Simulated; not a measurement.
Reactions of `COC(=N)Cl`.

Isolated molecules relaxed with PBE0-D4/def2-TZVP; ΔE leaves out vibrations. CBS: MP2 limit from def2 TZ/QZ plus the TZ coupled-cluster correction, frozen cores. This one scheme is used for every species. DFT in def2-TZVPP. For Br outer-core shells are correlated without core-valence functions, which leaves a few kJ/mol of doubt a bond. Scalar relativity is left out up to krypton. Each species was taken in one conformer, which may not be the lowest.

```csv
reaction,PBE0-D4 (kJ/mol),PBE-D4 (kJ/mol),ωB97M-V (kJ/mol),CCSD(T)/CBS(def2) (kJ/mol)
`COC(=N)Cl` + `C=C=N` → `C=C=NC(=N)Cl` + CH₃OH,13,11,18,12
`COC(=N)Cl` + `C[Si](N)(O)F` → `CO[Si](C)(N)F` + `N=C(O)Cl`,-8,-8,-6,-4
`COC(=N)Cl` + `F[SiH3]` → `COC(=N)[SiH2]F` + HCl,-60,-59,-63,-67
`COC(=N)Cl` + `[NH2][Al]([F])[Br]` → `C[NH][Al]([F])[Br]` + `N=C(O)Cl`,-21,-21,-17,-17
```

Largest T1 diagnostic: 0.015, for `C=C=N`.

Wall times of runs on species here: PBE0-D4/def2-TZVP vibrational analysis (10 runs), 1.5 s to 3.1 min each. They ran on 2 to 4 threads of various AMD EPYC, Arm Neoverse and Intel Xeon processors (where recorded). Some shared hosts; development build.
